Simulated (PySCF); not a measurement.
**Dipole polarisabilities along the 6p block, charge +2**

Calculated with PySCF 2.14 for the ground configurations, without spin-orbit coupling: coupled response for Hartree-Fock and DFT. Mean α in bohr³, C₆ of like pairs in atomic units.

```json
{"species": "Tl²⁺ [Xe] 4f14 5d10 6s1 (aug-cc-pwCVTZ-PP with ECP60MDF, ECP)", "α UHF": "14.63", "α PBE": "12.13", "α PBE0": "12.50", "C₆ UHF": "89.77", "C₆ PBE": "78.26", "C₆ PBE0": "79.70"}
{"species": "Pb²⁺ [Xe] 4f14 5d10 6s2 (aug-cc-pwCVTZ-PP with ECP60MDF, ECP)", "α UHF": "15.60", "α PBE": "13.33", "α PBE0": "13.77", "C₆ UHF": "108.0", "C₆ PBE": "92.56", "C₆ PBE0": "95.43"}
{"species": "Bi²⁺ [Xe] 4f14 5d10 6s2 6p1 (aug-cc-pwCVTZ-PP with ECP60MDF, ECP)", "α UHF": "16.98", "α PBE": "16.04", "α PBE0": "16.12", "C₆ UHF": "127.5", "C₆ PBE": "118.9", "C₆ PBE0": "119.8"}
{"species": "Po²⁺ [Xe] 4f14 5d10 6s2 6p2 (aug-cc-pwCVTZ-DK3, spin-free X2C)", "α UHF": "16.68", "α PBE": "16.46", "α PBE0": "16.36", "C₆ UHF": "133.1", "C₆ PBE": "130.0", "C₆ PBE0": "129.4"}
{"species": "At²⁺ [Xe] 4f14 5d10 6s2 6p3 (aug-cc-pwCVTZ-PP with ECP60MDF, ECP)", "α UHF": "15.86", "α PBE": "15.98", "α PBE0": "15.81", "C₆ UHF": "131.9", "C₆ PBE": "132.3", "C₆ PBE0": "130.8"}
{"species": "Rn²⁺ [Xe] 4f14 5d10 6s2 6p4 (aug-cc-pwCVTZ-DK3, spin-free X2C)", "α UHF": "15.19", "α PBE": "15.49", "α PBE0": "15.29", "C₆ UHF": "130.4", "C₆ PBE": "133.0", "C₆ PBE0": "131.1"}
```
